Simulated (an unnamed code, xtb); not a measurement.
# C2H10GaN: which of two conformers lies lower

Structure X is `C[NH2+][GaH2-][CH3]`, a singlet and structure Y is `C[NH2+][GaH2-][CH3]`, a singlet. Both are isolated molecules in the gas phase, relaxed with PBE0-D4/def2-SVP.

X (Å):

```yaml
atoms:
  - { symbol: C, position_ang: [0.9033, 2.5596, -0.8426] }
  - { symbol: C, position_ang: [-1.3118, -0.2415, -1.0963] }
  - { symbol: Ga, position_ang: [-0.0283, -0.0740, 0.4151] }
  - { symbol: N, position_ang: [1.4273, 1.2559, -0.4391] }
  - { symbol: H, position_ang: [0.4350, 3.0413, 0.0268] }
  - { symbol: H, position_ang: [1.6791, 3.2281, -1.2495] }
  - { symbol: H, position_ang: [0.1237, 2.4155, -1.6027] }
  - { symbol: H, position_ang: [2.1623, 1.3591, 0.2609] }
  - { symbol: H, position_ang: [1.8556, 0.7728, -1.2293] }
  - { symbol: H, position_ang: [-0.4408, 0.8346, 1.6524] }
  - { symbol: H, position_ang: [0.9467, -1.2968, 0.6995] }
  - { symbol: H, position_ang: [-2.0804, -0.9921, -0.8493] }
  - { symbol: H, position_ang: [-1.8428, 0.6998, -1.3115] }
  - { symbol: H, position_ang: [-0.8222, -0.5825, -2.0237] }
```

Y (Å):

```xyz
14

C    -0.0294    1.6330    3.6619
C     1.2414    0.0423   -0.3729
Ga   -0.2686    0.4740    0.8500
N     0.8184    1.2186    2.5448
H     0.5467    2.0121    4.5213
H    -0.7178    2.4164    3.3169
H    -0.6374    0.7774    3.9860
H     1.4677    0.4857    2.8322
H     1.3939    1.9946    2.2165
H    -1.0101   -0.7278    1.5794
H    -1.1255    1.7791    0.5521
H     1.8409    0.9306   -0.6317
H     1.9178   -0.7207    0.0463
H     0.8504   -0.3647   -1.3198
```

**Question.** Which of the two would you expect CCSD(T)/def2-SVP + ΔMP2/def2-TZVPP electronic energies to favour?

**Answer.** Too close to call at this level: CCSD(T)/def2-SVP + ΔMP2/def2-TZVPP gives E(Y) − E(X) = 0.00 kJ/mol.

How the difference moves with the method:

```json
{"level": "PBE0-D4/def2-SVP", "geometry": "PBE0-D4/def2-SVP", "E(Y) − E(X) (kJ/mol)": "+0.36", "departure from the last row (kJ/mol)": "+0.36", "job, with rough time for the two": "optimisation, 55 s"}
{"level": "HF/def2-SVP", "geometry": "PBE0-D4/def2-SVP", "E(Y) − E(X) (kJ/mol)": "−0.75", "departure from the last row (kJ/mol)": "−0.75", "job, with rough time for the two": "part of the CCSD(T) run"}
{"level": "MP2/def2-SVP", "geometry": "PBE0-D4/def2-SVP", "E(Y) − E(X) (kJ/mol)": "+0.07", "departure from the last row (kJ/mol)": "+0.07", "job, with rough time for the two": "part of the CCSD(T) run"}
{"level": "CCSD(T)/def2-SVP", "geometry": "PBE0-D4/def2-SVP", "E(Y) − E(X) (kJ/mol)": "+0.04", "departure from the last row (kJ/mol)": "+0.04", "job, with rough time for the two": "single point"}
{"level": "CCSD(T)/def2-SVP + ΔMP2/def2-TZVPP", "geometry": "PBE0-D4/def2-SVP", "E(Y) − E(X) (kJ/mol)": "0.00", "departure from the last row (kJ/mol)": "", "job, with rough time for the two": "single point, 65 s"}
```

The largest departure from CCSD(T)/def2-SVP + ΔMP2/def2-TZVPP is that of HF/def2-SVP, 0.75 kJ/mol. Levels run at GFN2-xTB geometries aren't shown. The last row adds to CCSD(T) the change of the MP2 difference between the two basis sets, here −0.04 kJ/mol.

With thermal terms from frequencies at re-optimised GFN2-xTB minima (ideal gas, soft modes damped towards free rotors, one conformer each, 298.15 K, 1 atm): on the last row, ΔE + ΔZPE = −0.34, ΔH = +0.01, ΔG = −0.63 kJ/mol.

The correlated steps freeze 12 core orbitals; the filled d shell of Ga is correlated, in a basis made for valence electrons. Run with the unnamed code, xtb 6.7.1; the last row on 2 threads of Arm Neoverse V1 on a shared host.

Wall times with 14 atoms in the input: unnamed code (10 runs), 0.26 to 35 s each. They ran on 2 threads of Arm Neoverse V1. The machines were shared with other jobs. The unnamed code was a development build.
